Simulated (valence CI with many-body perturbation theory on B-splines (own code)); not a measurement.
## E1 line list for Ac83+

Computed by configuration interaction combined with many-body perturbation theory (CI+MBPT): four valence electrons over a frozen Dirac-Fock core [He], radial functions for each j: 11 s, 11 p, 10 d, 8 f, 5 g, 2 h, with the one-electron correlation potential Σ1, the two-electron term Σ2, the three-electron term Σ3, Breit, model QED; selected CI, second order for the rest, scaled by the run's own slope (own B-spline code, finite nucleus).

The last digits are not significant, and no measured levels were compared; by estimate large intervals hold to a few tenths of a per cent, small ones and those within an open d or f shell to about a per cent. Among the levels kept, up to 1000 cm⁻¹ of a level comes from second order outside the variational space, and about a tenth of that is noise between levels of different J, which matters for small intervals.

Lines 151 to 200 of 561 in falling wavelength, among levels below 1739.1 Ry, chosen from the strongest by gf and those to the six lowest levels. Wavelengths and rates use the calculated energies. Electric multipoles are in the length gauge, E1 and E2 with the static RPA response of the core. Weak lines are less certain than strong ones. Lines between different terms over intervals too small for the method are left out, as are lines whose strength nearly cancels. The highest levels of a list are the least certain.

Levels are named by their leading jj configuration (3d3/2^4 stands for four electrons in 3d with j = 3/2), which in mixed levels can hold well under half, so a name can repeat and another be missing. Letters in brackets count levels of one name in rising energy.

| λ vac (Å) | Upper | Lower | A (s⁻¹) | log gf | Branch % |
| --- | --- | --- | --- | --- | --- |
| 10.77 | (2p1/2^2 2p3/2 3p3/2) J=2 | (2p1/2^2 2p3/2 3s) J=1 | 4.91e+12 | -0.37 | 0.5 |
| 10.77 | (2s^2 2p1/2 3p3/2) J=1 | (2s^2 2p1/2 3s) J=0 | 6.87e+12 | -0.45 | 42.9 |
| 10.75 | (2s 2p1/2 2p3/2 3p3/2) J=2 [b] | (2s 2p1/2 2p3/2 3s) J=3 | 2.07e+12 | -0.75 | 0.3 |
| 10.75 | (2s 2p1/2 2p3/2 3p3/2) J=0 [b] | (2s 2p1/2 2p3/2 3s) J=1 [b] | 7.81e+12 | -0.87 | 6.7 |
| 10.72 | (2s 2p1/2^2 3p3/2) J=2 | (2s 2p1/2^2 3s) J=1 | 9.21e+12 | -0.10 | 3.1 |
| 10.71 | (2s 2p1/2 2p3/2 3p3/2) J=2 [d] | (2s 2p1/2 2p3/2 3s) J=1 [b] | 5.94e+12 | -0.29 | 1.2 |
| 10.69 | (2s^2 2p3/2 3p3/2) J=2 | (2s^2 2p3/2 3s) J=1 | 5.37e+12 | -0.34 | 17.5 |
| 10.69 | (2s 2p1/2 2p3/2 3p3/2) J=1 [c] | (2s 2p1/2 2p3/2 3s) J=0 | 4.62e+12 | -0.62 | 0.8 |
| 10.68 | (2s 2p1/2^2 3p3/2) J=1 | (2s 2p1/2^2 3s) J=1 | 3.58e+12 | -0.74 | 0.4 |
| 10.66 | (2s^2 2p3/2 3d5/2) J=4 | (2s 2p1/2 2p3/2 3s) J=3 | 1.32e+12 | -0.69 | 27.5 |
| 10.66 | (2p1/2^2 2p3/2 3p3/2) J=2 | (2p1/2^2 2p3/2 3s) J=2 | 4.91e+12 | -0.38 | 0.5 |
| 10.63 | (2s 2p1/2 2p3/2 3p3/2) J=2 [a] | (2s 2p1/2 2p3/2 3s) J=2 [a] | 4.15e+12 | -0.45 | 0.7 |
| 10.62 | (2s 2p1/2 2p3/2 3p3/2) J=3 [b] | (2s 2p1/2 2p3/2 3s) J=3 | 5.45e+12 | -0.19 | 0.6 |
| 10.62 | (2s 2p1/2 2p3/2 3p3/2) J=1 [d] | (2s 2p1/2 2p3/2 3s) J=0 | 1.73e+12 | -1.06 | 0.9 |
| 10.61 | (2s 2p1/2 2p3/2 3p3/2) J=1 [d] | (2s 2p1/2 2p3/2 3s) J=1 [b] | 6.32e+12 | -0.49 | 3.1 |
| 10.59 | (2s^2 2p3/2 3p3/2) J=2 | (2s^2 2p3/2 3s) J=2 | 5.33e+12 | -0.35 | 17.3 |
| 10.52 | (2s 2p1/2 2p3/2 3d3/2) J=1 [b] | (2s 2p1/2 2p3/2 3p1/2) J=2 [a] | 1.21e+12 | -1.22 | 0.0 |
| 10.46 | (2p1/2^2 2p3/2 3p3/2) J=0 | (2p1/2^2 2p3/2 3s) J=1 | 1.10e+13 | -0.74 | 1.4 |
| 10.38 | (2s 2p1/2 2p3/2 3p3/2) J=2 [b] | (2s 2p1/2 2p3/2 3s) J=2 [a] | 1.29e+12 | -0.98 | 0.2 |
| 10.37 | (2s^2 2p3/2 3p3/2) J=0 | (2s^2 2p3/2 3s) J=1 | 1.17e+13 | -0.72 | 30.6 |
| 10.25 | (2s 2p1/2 2p3/2 3p3/2) J=3 [c] | (2s 2p1/2 2p3/2 3s) J=2 [b] | 1.28e+12 | -0.85 | 0.2 |
| 9.977 | (2s 2p1/2 2p3/2 3p3/2) J=1 [d] | (2s 2p1/2 2p3/2 3s) J=2 [b] | 1.92e+12 | -1.07 | 0.9 |
| 4.247 | (2s^2 2p3/2^2) J=2 | (2s 2p1/2^2 2p3/2) J=1 | 2.19e+11 | -2.53 | 26.8 |
| 4.129 | (2s^2 2p3/2^2) J=0 | (2s 2p1/2^2 2p3/2) J=1 | 4.92e+11 | -2.90 | 56.6 |
| 4.087 | (2s^2 2p3/2^2) J=2 | (2s 2p1/2^2 2p3/2) J=2 | 2.42e+11 | -2.52 | 29.6 |
| 3.302 | (2s 2p1/2 2p3/2^2) J=2 [a] | (2s^2 2p1/2 2p3/2) J=2 | 2.46e+11 | -2.70 | 1.2 |
| 3.296 | (2s 2p3/2^2 3s) J=3 | (2s^2 2p3/2 3s) J=2 | 1.95e+13 | -0.65 | 6.4 |
| 3.287 | (2s 2p1/2 2p3/2^2) J=2 [a] | (2s^2 2p1/2 2p3/2) J=1 | 1.99e+13 | -0.79 | 97.2 |
| 3.272 | (2s 2p3/2^2 3s) J=2 | (2s^2 2p3/2 3s) J=1 | 1.18e+13 | -1.02 | 1.5 |
| 3.262 | (2s 2p3/2^2 3s) J=2 | (2s^2 2p3/2 3s) J=2 | 1.03e+13 | -1.09 | 1.3 |
| 3.261 | (2s 2p1/2 2p3/2^2) J=3 | (2s^2 2p1/2 2p3/2) J=2 | 1.93e+13 | -0.67 | 99.6 |
| 3.220 | (2s 2p3/2^3) J=2 | (2s^2 2p3/2^2) J=2 | 6.18e+13 | -0.32 | 98.7 |
| 3.220 | (2p1/2 2p3/2^3) J=1 | (2s 2p1/2 2p3/2^2) J=1 [b] | 2.07e+13 | -1.02 | 10.9 |
| 3.217 | (2p1/2^2 2p3/2^2) J=2 | (2s 2p1/2^2 2p3/2) J=1 | 5.89e+13 | -0.34 | 48.0 |
| 3.214 | (2p1/2 2p3/2^3) J=1 | (2s 2p1/2 2p3/2^2) J=2 [b] | 1.71e+13 | -1.10 | 9.0 |
| 3.210 | (2p1/2 2p3/2^3) J=1 | (2s 2p1/2 2p3/2^2) J=1 [a] | 9.18e+13 | -0.37 | 48.3 |
| 3.206 | (2p1/2 2p3/2^3) J=2 | (2s 2p1/2 2p3/2^2) J=1 [b] | 2.37e+13 | -0.74 | 12.7 |
| 3.200 | (2p1/2 2p3/2^3) J=2 | (2s 2p1/2 2p3/2^2) J=2 [b] | 1.13e+14 | -0.06 | 60.8 |
| 3.200 | (2p1/2^2 2p3/2 3s) J=1 | (2s 2p1/2^2 3s) J=0 | 4.27e+13 | -0.71 | 5.5 |
| 3.198 | (2s 2p1/2 2p3/2 3p3/2) J=2 [c] | (2s^2 2p1/2 3p3/2) J=1 | 7.61e+13 | -0.23 | 11.2 |
| 3.197 | (2s 2p1/2 2p3/2 3d5/2) J=3 [c] | (2s^2 2p1/2 3d5/2) J=2 | 6.99e+13 | -0.13 | 7.6 |
| 3.197 | (2s 2p1/2 2p3/2 3d5/2) J=4 [c] | (2s^2 2p1/2 3d5/2) J=3 | 6.91e+13 | -0.02 | 5.6 |
| 3.196 | (2p1/2^2 2p3/2 3p3/2) J=1 | (2s 2p1/2^2 3p3/2) J=1 | 5.10e+13 | -0.63 | 5.6 |
| 3.196 | (2s 2p3/2^3) J=1 | (2s^2 2p3/2^2) J=0 | 4.02e+13 | -0.73 | 26.3 |
| 3.195 | (2p1/2 2p3/2^3) J=2 | (2s 2p1/2 2p3/2^2) J=1 [a] | 1.71e+13 | -0.88 | 9.2 |
| 3.195 | (2p3/2^4) J=0 | (2s 2p3/2^3) J=1 | 2.51e+14 | -0.42 | 99.5 |
| 3.194 | (2s 2p1/2 2p3/2 3p3/2) J=3 [c] | (2s^2 2p1/2 3p3/2) J=2 | 7.44e+13 | -0.10 | 11.7 |
| 3.194 | (2p1/2^2 2p3/2 3d5/2) J=2 | (2s 2p1/2^2 3d5/2) J=2 | 4.58e+13 | -0.46 | 1.9 |
| 3.192 | (2p1/2^2 2p3/2 3p3/2) J=3 | (2s 2p1/2^2 3p3/2) J=2 | 6.03e+13 | -0.19 | 7.3 |
| 3.191 | (2p1/2^2 2p3/2 3d5/2) J=4 | (2s 2p1/2^2 3d5/2) J=3 | 5.21e+13 | -0.15 | 57.7 |

Timing: the run behind this needed 88 s of wall time on one thread of Arm Neoverse V2. The host was shared, so the time is rough.
